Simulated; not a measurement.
Species: the holmium ion Ho12+. Configuration: [Kr] 4d10 4f7 5s2 (the NIST ground configuration). All-electron calculation, non-relativistic Kohn-Sham, LDA (Slater exchange, Perdew-Wang correlation), spin-unpolarised, spherical densities, point nucleus; relativity is left out, which matters for an element this heavy. Program: a radial shooting solver on a logarithmic mesh with Libxc functionals.

Normalised radial functions P(r) = r R(r), r in bohr:

```
   r/bohr * 3d, o 4d, + 6s (the largest magnitude, 2.2, reaches the edge; | marks zero, & curves that meet)
0.0007472                             &
 0.001151                             &
 0.001759                             &
 0.002709                             &+
  0.00414                             &+
 0.006377                             &+
 0.009822                             &+
  0.01501                             &+
  0.02312                             |&
  0.03561                            +| o*
  0.05441                           + |   o   *
  0.08382                           + |       o       *
   0.1281                             |+        o              *
   0.1973                             |  +   o                   *
   0.3039                      o    + |                *
   0.4643           o            +    |    *
   0.7153               o             |*  +
    1.102                        o    *    +
    1.684                    +       o*
    2.593                     +       &
    3.963                            +&
    6.104                             &
```

3d: eigenvalue -1590.0 eV, 0 radial nodes, <r> = 0.209 bohr, 90 % of the charge inside 0.324 bohr. 4d: eigenvalue -391.44 eV, 1 radial node at r = 0.251 bohr, <r> = 0.579 bohr, 90 % of the charge inside 0.863 bohr. 6s (empty): eigenvalue -125.94 eV, 5 radial nodes at r = 0.0289, 0.109, 0.275, 0.611, 1.30 bohr, <r> = 2.01 bohr, 90 % of the charge inside 2.77 bohr.

Time and hardware: the run behind this needed 0.11 s (wall time) on one thread (processor not recorded).
